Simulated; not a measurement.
Results of a calculation; reference values are marked as such.
All-electron atom: Fr in [Rn] 7s1. Level of theory: Dirac Kohn-Sham, PBE, spin-unpolarised, spherical densities, point nucleus; speed of light set to 685.18 atomic units (5 times the physical value, a model run) (a radial shooting solver on a logarithmic mesh with Libxc functionals).

Unscreened Slater integrals over Kohn-Sham orbitals (cm^-1). Large and small components are both included.

F0(7s1/2,7s1/2): 32265
F0(7s1/2,6p3/2): 40598
G1(7s1/2,6p3/2): 2507.8
F0(7s1/2,6p1/2): 40612
G1(7s1/2,6p1/2): 2471.6
F0(7s1/2,6s1/2): 41082
G0(7s1/2,6s1/2): 1295.0
F0(6p3/2,6p3/2): 85685
F2(6p3/2,6p3/2): 46617
F0(6p3/2,6p1/2): 85863
G2(6p3/2,6p1/2): 46714
F0(6p3/2,6s1/2): 91833
G1(6p3/2,6s1/2): 61814
F0(6p1/2,6p1/2): 86044
F0(6p1/2,6s1/2): 92064
G1(6p1/2,6s1/2): 62160
F0(6s1/2,6s1/2): 99914

The run behind this took 0.15 s on one thread (processor not recorded).
